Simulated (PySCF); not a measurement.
Gas-phase reaction: 2 Sn(OH)₂ + 2 H₂O + 2 C₃H₄ (propyne) = 2 SnH₂ + 3 CH₃COOH

Method: PySCF energies plus ideal-gas RRHO corrections (1 bar). † marks an energy on the PBE0/def2-TZVP geometry and frequencies. MP2 freezes the core. All species are closed-shell singlets. Sn: scalar-relativistic def2 core potential, no spin-orbit coupling. Sn(OH)₂, SnH₂: computed as isolated molecules; such fragments, hydroxides, amides, oligomers or adducts are transient or little studied in the gas. MP2 isn't extrapolated to the basis-set limit; its ΔH°(298 K) is -100.8 kJ in def2-SVP and 100.5 kJ in def2-TZVPP. The harmonic model lacks anharmonicity and excited electronic states, which grow with temperature; levels with a mode under 35 cm⁻¹ are left out. Internal rotation in Sn(OH)₂, CH₃COOH is treated as a harmonic vibration of one conformer, which makes the entropy rough.

```tsv
level	ΔE electronic, kJ	ΔH°(298 K), kJ	ΔS°(298 K), J/K	ΔG°(1000 K), kJ
HF/def2-TZVP†	-54	-65	-138	87
MP2/def2-SVP†	-89	-101	-138	52
MP2/def2-TZVPP†	112	100	-138	253
ωB97M-V/def2-TZVP†	-4	-15	-138	137
ωB97X-V/def2-TZVP†	-34	-46	-138	107
```
ΔH° is lowest at MP2/def2-SVP† and highest at MP2/def2-TZVPP†. No reference value is set beside these.
